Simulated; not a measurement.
Basis sets compared for fac-MoBr3(NCMe)3 (C6H9Br3MoN3). The state is a quartet with charge 0. Geometry PBE-D4/def2-SVP. The program on 2 threads of AMD EPYC 7R13 on a shared host and a share (18 GiB) of an NVIDIA H100 80GB HBM3; times are rough, and most runs start from earlier orbitals.

```xyz
22

Br    1.428    3.223   -0.942
Br    1.580    0.293   -3.277
Br   -1.705    1.957   -2.567
C    -1.280   -1.859   -1.557
C    -1.971   -3.102   -1.839
C    -1.463    1.840    1.401
C    -2.236    2.343    2.519
C     2.674   -0.263    0.503
C     3.848   -0.754    1.198
Mo    0.241    1.015   -1.261
N    -0.726   -0.842   -1.380
N    -0.843    1.480    0.473
N     1.756    0.160   -0.090
H    -1.384   -3.708   -2.559
H    -2.964   -2.891   -2.287
H    -2.119   -3.695   -0.914
H    -3.273    2.569    2.195
H    -1.779    3.277    2.906
H    -2.276    1.601    3.342
H     4.390    0.090    1.672
H     4.532   -1.251    0.480
H     3.569   -1.483    1.985
```

In the def2 sets Mo takes a core potential; there is no spin–orbit coupling. Single mean-field runs in def2-TZVP are fitted with def2-universal-jkfit. Another isomer (quartet) lies 0.27 eV lower at PBE0-D4/def2-TZVP; other spin states weren't run for this one.

Binding counts from free atoms (Br doublet, C triplet, Mo septet, N quartet, H doublet) in the same basis, without a counterpoise term.

| level | functions | energy (Eh) | HOMO (eV) | LUMO (eV) | binding per atom (eV) | wall time |
| --- | --- | --- | --- | --- | --- | --- |
| PBE-D4/def2-SVP | 298 | -8186.3163 | -3.94 | -2.90 | 4.45 | 3.4 s |
| PBE0-D4/def2-SVP | 298 | -8186.5560 | -5.16 | -1.92 | 4.30 | 4 s |

Problem. Estimate the rows for PBE-D4/def2-TZVP (with forces), PBE0-D4/def2-TZVP.

Solution. 
| level | functions | energy (Eh) | HOMO (eV) | LUMO (eV) | binding per atom (eV) | wall time |
| --- | --- | --- | --- | --- | --- | --- |
| PBE-D4/def2-TZVP (with forces) | 517 | -8187.7130 | -4.12 | -3.03 | 4.40 | 5.5 s |
| PBE0-D4/def2-TZVP | 517 | -8187.9485 | -5.31 | -1.99 | 4.25 | 4.3 s |
